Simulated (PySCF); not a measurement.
Computed with B3LYP-D3(BJ)/def2-TZVP // PBE0-D4/def2-SVP (PySCF). All species are isolated molecules in the gas phase. One relaxed conformer stands for a flexible species; it need not be the lowest. B3LYP has the VWN-RPA correlation part, as in Gaussian. Excitations are Tamm–Dancoff values on a coarser integration grid. The basis has no diffuse functions, so Rydberg states are missing or too high.

Reference species: [In(F)3(NH3)] (neutral, multiplicity 1).

```
Item                    Value
-------------------  --------
T1 excitation (TDA)   5.81 eV
LUMO                 -2.23 eV
```

Changed species: [In(F)3(CH3OH)] (adduct with CH3OH; the reference has adduct with NH3).

Give the shifts of the T1 excitation (TDA) and LUMO.

the T1 excitation (TDA) decreases by 0.19 eV, to 5.62 eV; the LUMO decreases by 0.50 eV, to -2.73 eV.
